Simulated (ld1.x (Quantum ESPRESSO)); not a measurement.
# Pseudopotential generation for americium: ultrasoft, LDA (PZ), scalar-relativistic.

ld1.x (Quantum ESPRESSO) 7.5 was run on this input:

```
&input
   title='Am', zed=95., rel=1, dft='PZ', iswitch=3,
   config='[Rn] 5f7 6d0.5 7s1.5 7p0',
   nld=4, rlderiv=3.85, eminld=-6.0, emaxld=5.0, deld=0.02
 /
 &inputp
   pseudotype=3, tm=.true., lloc=-1, rcloc=1.45,
   nlcc=.true., new_core_ps=.true.,
   which_augfun='PSQ', rmatch_augfun=1.00,
   file_pseudopw='Am.UPF', file_wfcaegen='ae.wfc', file_wfcncgen='nc.wfc', file_beta='beta', file_chi='chi', file_wfcusgen='us.wfc'
 /
8
6S  1  0   2.00   0.00  2.00  2.60  0.0
7S  2  0   1.50   0.00  2.00  2.60  0.0
6P  2  1   6.00   0.00  2.45  3.25  0.0
7P  3  1   0.00   0.00  2.45  3.25  0.0
6D  3  2   0.50   0.00  3.00  3.55  0.0
6D  3  2   0.00   3.55  3.00  3.55  0.0
5F  4  3   7.00   0.00  0.95  1.20  0.0
5F  4  3   0.00   0.50  0.95  1.20  0.0
 &test
   configts(1)='5f7 6s2 6p6 6d0.5 7s1.5 7p0'
 /
```

Command:

```bash
ld1.x < Am.in > Am.out
```

Resulting log (shortened: banner, matrices, multipoles, cross overlaps and the repeated all-electron block are left out):

```
Program LD1 v.7.5
     --------------------------- All-electron run ----------------------------

     Am
     scalar relativistic calculation

     atomic number is 95.00
     dft =PZ   lsd =0 sic =0 latt =0  beta=0.20 tr2=1.0E-14
     Exchange-correlation= PZ
                           (   1   1   0   0   0   0   0)
     mesh =1293 r(mesh) =  99.09937 a.u. xmin = -7.00 dx = 0.01250
     1 Ry =  13.60569312 eV, c = 137.03599908

     n l     nl                  e(Ry)          e(Ha)          e(eV)
     1 0     1S 1( 2.00)     -9229.1344     -4614.5672   -125568.7698
     2 0     2S 1( 2.00)     -1747.0440      -873.5220    -23769.7451
     2 1     2P 1( 6.00)     -1433.4917      -716.7459    -19503.6482
     3 0     3S 1( 2.00)      -445.5439      -222.7720     -6061.9342
     3 1     3P 1( 6.00)      -359.2630      -179.6315     -4888.0215
     4 0     4S 1( 2.00)      -115.5170       -57.7585     -1571.6884
     4 1     4P 1( 6.00)       -87.3905       -43.6952     -1189.0078
     3 2     3D 1(10.00)      -288.3888      -144.1944     -3923.7295
     5 0     5S 1( 2.00)       -25.9546       -12.9773      -353.1297
     5 1     5P 1( 6.00)       -17.0897        -8.5448      -232.5171
     4 2     4D 1(10.00)       -60.4807       -30.2403      -822.8816
     6 0     6S 1( 2.00)        -3.7333        -1.8666       -50.7937
     5 2     5D 1(10.00)        -8.1551        -4.0776      -110.9559
     4 3     4F 1(14.00)       -32.4014       -16.2007      -440.8437
     6 1     6P 1( 6.00)        -1.6735        -0.8367       -22.7691
     5 3     5F 1( 7.00)        -0.1789        -0.0894        -2.4339
     6 2     6D 1( 0.50)        -0.0912        -0.0456        -1.2410
     7 0     7S 1( 1.50)        -0.2935        -0.1468        -3.9938
     7 1     7P 1( 0.00)        -0.0738        -0.0369        -1.0041

     final scf error:  8.5E-15 reached in  35 iterations

     Etot =  -60750.888407 Ry,  -30375.444204 Ha, -826557.944618 eV

     Ekin =   72582.570281 Ry,   36291.285140 Ha,  987536.177320 eV
     Encl = -154878.771846 Ry,  -77439.385923 Ha,-2107233.041009 eV
     Eh   =   22516.793898 Ry,   11258.396949 Ha,  306356.587895 eV
     Exc  =    -971.480740 Ry,    -485.740370 Ha,  -13217.668824 eV

     normalization and overlap integrals

     s(1S/1S) =  1.000000  <r> =   0.0130  <r2> =    0.0002  r(max) =   0.0076
     s(2S/2S) =  1.000000  <r> =   0.0545  <r2> =    0.0035  r(max) =   0.0460
     s(2P/2P) =  1.000000  <r> =   0.0513  <r2> =    0.0032  r(max) =   0.0396
     s(3S/3S) =  1.000000  <r> =   0.1409  <r2> =    0.0227  r(max) =   0.1298
     s(3P/3P) =  1.000000  <r> =   0.1459  <r2> =    0.0247  r(max) =   0.1331
     s(4S/4S) =  1.000000  <r> =   0.3040  <r2> =    0.1043  r(max) =   0.2890
     s(4P/4P) =  1.000000  <r> =   0.3291  <r2> =    0.1229  r(max) =   0.3115
     s(3D/3D) =  1.000000  <r> =   0.1329  <r2> =    0.0206  r(max) =   0.1090
     s(5S/5S) =  1.000000  <r> =   0.6253  <r2> =    0.4370  r(max) =   0.5967
     s(5P/5P) =  1.000000  <r> =   0.7063  <r2> =    0.5599  r(max) =   0.6677
     s(4D/4D) =  1.000000  <r> =   0.3407  <r2> =    0.1335  r(max) =   0.3154
     s(6S/6S) =  1.000000  <r> =   1.3839  <r2> =    2.1424  r(max) =   1.2632
     s(5D/5D) =  1.000000  <r> =   0.8242  <r2> =    0.7716  r(max) =   0.7472
     s(4F/4F) =  1.000000  <r> =   0.3339  <r2> =    0.1301  r(max) =   0.2715
     s(6P/6P) =  1.000000  <r> =   1.7485  <r2> =    3.4569  r(max) =   1.5237
     s(5F/5F) =  1.000000  <r> =   1.3729  <r2> =    2.4554  r(max) =   0.9595
     s(6D/6D) =  1.000000  <r> =   3.7540  <r2> =   17.6759  r(max) =   2.4809
     s(7S/7S) =  1.000000  <r> =   4.0603  <r2> =   18.7453  r(max) =   3.3910
     s(7P/7P) =  1.000000  <r> =   6.3560  <r2> =   46.6618  r(max) =   5.1868

     ------------------------ End of All-electron run ------------------------

     --------------------- Generating US pseudopotential ---------------------

      Generating local potential from pseudized AE potential:
      Matching radius rcloc =   1.4500

      Local pseudo, rcloc= 1.449 Estimated cut-off energy=    12.01 Ry

      Computing core charge for nlcc:

       r > 0.98 : true rho core
      Core charge pseudized with two Bessel functions
      Integrated core pseudo-charge :  30.11
      Wfc-us  6S rcutus= 2.576  Estimated cut-off energy=     8.72 Ry
      Wfc-us  7S rcutus= 2.576  Estimated cut-off energy=    17.67 Ry
      Wfc-us  6P rcutus= 3.226  Estimated cut-off energy=     8.46 Ry
      Wfc-us  7P rcutus= 3.226  Estimated cut-off energy=    15.82 Ry
      Wfc-us  6D rcutus= 3.565  Estimated cut-off energy=     8.95 Ry
      Wfc-us  6D rcutus= 3.565  Estimated cut-off energy=    11.51 Ry
      Wfc-us  5F rcutus= 1.187  Estimated cut-off energy=   110.05 Ry
      Wfc-us  5F rcutus= 1.187  Estimated cut-off energy=   111.96 Ry

     Q pseudized with Bessel functions
     Expected ecutrho=     687.7321 due to l1=  0   l2=  2

     ------------------- End of pseudopotential generation -------------------

     Computing logarithmic derivative in   3.86667
     Computing logarithmic derivative in   3.86667
     Computing the partial wave expansion
     R is outside the sphere for l=    0 j= 0.00
     R is outside the sphere for l=    0 j= 0.00
     R is outside the sphere for l=    1 j= 0.00
     R is outside the sphere for l=    1 j= 0.00
     R is outside the sphere for l=    2 j= 0.00
     R is outside the sphere for l=    2 j= 0.00
     R is outside the sphere for l=    3 j= 0.00
     R is outside the sphere for l=    3 j= 0.00

     ---------------------- Testing the pseudopotential ----------------------

     Am
     scalar relativistic calculation

     atomic number is 95.00   valence charge is 17.00
     dft =PZ   lsd =0 sic =0 latt =0  beta=0.20 tr2=1.0E-14
     mesh =1293 r(mesh) =  99.09937 xmin = -7.00 dx = 0.01250

     n l     nl             e AE (Ry)        e PS (Ry)    De AE-PS (Ry)
     4 3     5F   1( 7.00)       -0.17889       -0.17886       -0.00003
     1 0     6S   1( 2.00)       -3.73327       -3.73322       -0.00005
     2 1     6P   1( 6.00)       -1.67350       -1.67346       -0.00004
     3 2     6D   1( 0.50)       -0.09122       -0.09121       -0.00001
     2 0     7S   1( 1.50)       -0.29354       -0.29354       -0.00000
     3 1     7P   1( 0.00)       -0.07380       -0.07380        0.00000

     eps = 4.2E-15  iter = 11

     Etot =  -60750.888407 Ry,  -30375.444204 Ha, -826557.944618 eV
     Etotps =  -266.355868 Ry,    -133.177934 Ha,   -3623.956196 eV

     Ekin =      92.607708 Ry,      46.303854 Ha,    1259.992051 eV
     Encl =    -419.811529 Ry,    -209.905765 Ha,   -5711.826834 eV
     Ehrt =     154.923720 Ry,      77.461860 Ha,    2107.844590 eV
     Ecxc =    -124.841730 Ry,     -62.420865 Ha,   -1698.558268 eV
     (Ecc =     -95.675588 Ry,     -47.837794 Ha,   -1301.732693 eV)
     Epseu=      30.765964 Ry,      15.382982 Ha,     418.592266 eV

     ---------------------- End of pseudopotential test ----------------------
```

The ghost test of this file was not conclusive. Its overlap operator is not positive definite in a basis up to 400 Ry (lowest eigenvalue s -0.01, p -0.69), so the file is unfit for use: the generalised eigenproblem breaks down once the basis is large enough, and its test numbers describe a broken file.

Generation and configuration tests took about 3 s on one core of a shared server CPU.
